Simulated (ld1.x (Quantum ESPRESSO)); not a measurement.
**curium: TM pseudisation with PBEsol, fully relativistic reference atom.**

```json
{
 "Element": "Cm",
 "Generator": "ld1.x (Quantum ESPRESSO) 7.5",
 "Type": "norm-conserving Troullier–Martins (Kleinman–Bylander form)",
 "Functional": "PBEsol",
 "Relativity": "fully relativistic",
 "Frozen core": "[Xe] 4f14 5d10",
 "Valence charge": "18",
 "Reference configuration": "5f7 6s2 6p6 6d1 7s1.5 7p0.5",
 "Partial waves": "6s (bound): rc 1.70 bohr; 6d (bound): rc 3.30 bohr; 5f (bound): rc 1.50 bohr; 6p (bound): rc 2.60 bohr",
 "Local potential": "the p channel",
 "Core correction": "a·sin(br)/r model core, default radius (core density twice the valence density)"
}
```

Open shells are filled in proportion to 2j + 1 (rel_dist='average').

Occupied shells without a wave of their own: 7p, 7s. They enter only through the test configuration that unscreens the potential, and ld1.x also counts them in the model core charge.

All-electron outer shells of the reference configuration (PBEsol, scalar-relativistic, ld1.x):

| shell | level (eV) | outermost node (bohr) | outermost maximum (bohr) |
| --- | --- | --- | --- |
| 5p | -248.20 | 0.38 | 0.65 |
| 5d | -121.79 | 0.40 | 0.73 |
| 6s | -56.93 | 0.72 | 1.23 |
| 6p | -26.79 | 0.82 | 1.49 |
| 5f | -7.62 | 0.40 | 0.91 |
| 7s | -5.07 | 1.60 | 3.19 |
| 6d | -2.65 | 0.98 | 2.22 |
| 7p | -1.47 | 2.05 | 4.70 |

Does this generation succeed?

No. ld1.x (Quantum ESPRESSO) 7.5 stopped with "run_pseudo: Errors in PS-KS equation": the pseudo-atom solver did not find the valence states with the expected number of nodes, which is the usual sign of a ghost state. Before that it printed "Warning: n=2, l=0 expected 1 nodes, found 2".

Timing: the run behind this lasted 2.4 s of wall time on one thread (processor not recorded).
